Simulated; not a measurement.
C₂H₈AlNO, relaxed with RKS PBE-D4/def2-SVP in the Gaussian-basis code of the program from a rough embedded geometry. The force threshold is 0.03 eV/Å; the program also tests the step.

Charge 0, multiplicity 1. The bonds changed during the relaxation, so this is another structure than the one it started from.

Start:

```xyz
13

C     0.663    0.685   -1.535
N     0.668    0.472   -0.122
C    -0.463   -0.372    0.216
O    -0.325   -1.710   -0.188
Al   -0.611   -0.527    2.233
H     0.955   -0.278   -2.086
H     1.533    1.385   -1.781
H    -0.234    1.083   -1.910
H     0.549    1.443    0.347
H    -1.433    0.099   -0.086
H    -0.803   -1.702   -1.102
H    -1.058    0.797    3.066
H     0.560   -1.374    2.948
```

| step | energy (eV) | largest force (eV/Å) | largest move (Å) |
| --- | --- | --- | --- |
| 1 | -12319.2208 | 3.672 | 0.000 |
| 2 | -12319.8938 | 1.252 | 0.196 |
| 3 | -12319.9912 | 0.147 | 0.095 |
| 4 | -12320.0134 | 0.149 | 0.079 |
| 5 | -12320.0692 | 0.347 | 0.196 |
| 6 | -12320.1384 | 0.470 | 0.195 |
| 7 | -12320.2455 | 0.453 | 0.195 |
| 8 | -12320.3830 | 0.448 | 0.191 |
| 9 | -12320.4707 | 0.562 | 0.195 |
| 10 | -12320.5086 | 0.536 | 0.200 |
| 11 | -12320.5393 | 0.260 | 0.195 |
| 12 | -12320.5645 | 0.372 | 0.195 |
| 13 (rejected) | -12320.4911 | 1.430 | 0.200 |
| 14 | -12320.5872 | 0.128 | 0.099 |
| 15 | -12320.5933 | 0.082 | 0.099 |
| 16 | -12320.5986 | 0.133 | 0.146 |
| 17 | -12320.6005 | 0.117 | 0.087 |
| 18 | -12320.6021 | 0.106 | 0.079 |
| 19 | -12320.6041 | 0.066 | 0.054 |
| 20 | -12320.6055 | 0.079 | 0.049 |
| 21 | -12320.6063 | 0.079 | 0.040 |
| 22 | -12320.6070 | 0.074 | 0.037 |
| 23 | -12320.6074 | 0.053 | 0.024 |
| 24 | -12320.6077 | 0.024 | 0.020 |

End:

```xyz
13

C     1.006    0.466   -1.016
N    -0.042    0.677   -0.013
C    -1.038   -0.517    0.228
O    -0.904   -1.559   -0.681
Al    0.093   -0.211    1.826
H     1.554   -0.469   -0.788
H     1.725    1.308   -0.977
H     0.605    0.383   -2.050
H    -0.535    1.564   -0.177
H    -2.055   -0.062    0.239
H    -1.393   -1.340   -1.500
H    -0.534    0.696    2.991
H     1.518   -0.935    1.921
```

Run time 28 s (4 threads of an Arm Neoverse V2 on a shared host); peak host memory 0.16 GiB.
